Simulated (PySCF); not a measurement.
Run record: excited-state job, `C#Cc1nc(Cl)cnc1Br`.

Method: TDDFT wB97X-D/def2-SVPD, vertical, gas phase, core orbitals frozen in the response (PySCF 2.14.0, density-fitted response routines). Geometry: GFN2-xTB. The input is one job of a driver script: a line of settings, then coordinates in Å.

Command:
```bash
OMP_NUM_THREADS=1 python probes_run.py task.json out
```

Input:
```
{"job": {"kind": "uv", "xc": "wB97X-D", "basis": "def2-SVPD", "nstates": 8, "ntriplets": 3}, "charge": 0, "multiplicity": 1}
C      3.028116    -0.441718     0.873879
C      1.872412    -0.304030     0.577284
C      0.530404    -0.107276     0.187578
N     -0.434915    -0.742532     0.843289
C     -1.685014    -0.552665     0.472326
Cl    -2.891212    -1.393850     1.349314
C     -2.021188     0.293595    -0.586042
N     -1.068087     0.927210    -1.241886
C      0.180777     0.743112    -0.877628
Br     1.492371     1.682553    -1.859061
H      4.035590    -0.568370     1.139938
H     -3.038056     0.463283    -0.905019
```

Output:
```
coarse grid: 59912 points
cycle   1  E = -3372.7427900335  dE =  1.241e+00  |g| = 6.384e-01  |ddm| = 1.274e+01
cycle   2  E = -3372.7349049551  dE =  7.885e-03  |g| = 7.256e-01  |ddm| = 4.729e+00
cycle   3  E = -3372.8546253265  dE = -1.197e-01  |g| = 8.245e-02  |ddm| = 2.485e+00
cycle   4  E = -3372.8555194489  dE = -8.941e-04  |g| = 6.447e-02  |ddm| = 3.759e-01
cycle   5  E = -3372.8565105236  dE = -9.911e-04  |g| = 1.592e-02  |ddm| = 2.048e-01
cycle   6  E = -3372.8565740060  dE = -6.348e-05  |g| = 4.287e-03  |ddm| = 6.785e-02
cycle   7  E = -3372.8565815247  dE = -7.519e-06  |g| = 1.678e-03  |ddm| = 2.153e-02
final grid: 124800 points
cycle   8  E = -3372.8563468168  dE = -2.281e-06  |g| = 2.018e-03  |ddm| = 2.674e-02
cycle   9  E = -3372.8563464920  dE =  3.249e-07  |g| = 2.444e-03  |ddm| = 1.312e-02
cycle  10  E = -3372.8563478429  dE = -1.351e-06  |g| = 2.980e-04  |ddm| = 7.736e-03
cycle  11  E = -3372.8563478670  dE = -2.413e-08  |g| = 1.119e-04  |ddm| = 1.076e-03
cycle  12  E = -3372.8563478723  dE = -5.295e-09  |g| = 6.026e-05  |ddm| = 5.081e-04
cycle  13  E = -3372.8563478735  dE = -1.202e-09  |g| = 1.521e-05  |ddm| = 2.665e-04
cycle  14  E = -3372.8563478736  dE = -8.913e-11  |g| = 7.128e-06  |ddm| = 6.812e-05
converged SCF energy = -3372.8563478736

Static polarisability (au): isotropic 122.349, principal 67.972 123.564 175.510

Singlet excitations
state   eV       nm        f      main configurations
  1   4.3681    283.8   0.00318   H-1->L 0.64, H-2->L 0.30
  2   4.5194    274.3   0.18036   H->L 0.90
  3   4.9496    250.5   0.00105   H-1->L+1 0.52, H-1->L 0.15, H-2->L+1 0.14
  4   5.0459    245.7   0.00007   H-2->L 0.42, H-2->L+1 0.17, H-1->L+1 0.14
  5   5.2313    237.0   0.21589   H->L+1 0.81, H-3->L 0.08
  6   5.5672    222.7   0.00000   H-4->L 0.28, H-2->L+1 0.24, H-7->L 0.15
  7   5.9124    209.7   0.22017   H-3->L 0.73, H->L+1 0.10
  8   5.9200    209.4   0.00003   H-2->L+1 0.35, H-4->L 0.25, H-1->L+1 0.18

Triplet excitations (Tamm-Dancoff, eV): 3.3517 3.7918 3.8164
```

The SCF starts on a coarse grid where the log names one; the energy can jump when the final grid takes over, and dE then counts from the start density on the new grid. H and L stand for HOMO and LUMO; the number after each pair is its weight.

Q: How does the lowest singlet excitation compare with the HOMO–LUMO gap?

A: HOMO -9.26 eV and LUMO -0.82 eV give a gap of 8.44 eV; S1 at 4.37 eV lies 4.07 eV below it.

Main results: HOMO -9.26 eV, LUMO -0.82 eV; lowest singlet 4.37 eV; lowest triplet 3.35 eV (Tamm–Dancoff); mean polarisability 122.3 au.

 The wB97X-D/def2-SVPD calculation is non-relativistic and has no spin–orbit coupling, an omission that weighs most on bromine.

The run took 2.2 min on one thread of an Arm Neoverse N1, shared host with 64 logical CPUs at a one-minute load of 60, and the process peaked at 1.2 GiB of memory.
Labels such as C1 count atoms from 1, the log's own numbers from 0.

wB97X-D is run here without its empirical dispersion term; that term would change no orbital, density or response property at a fixed geometry.
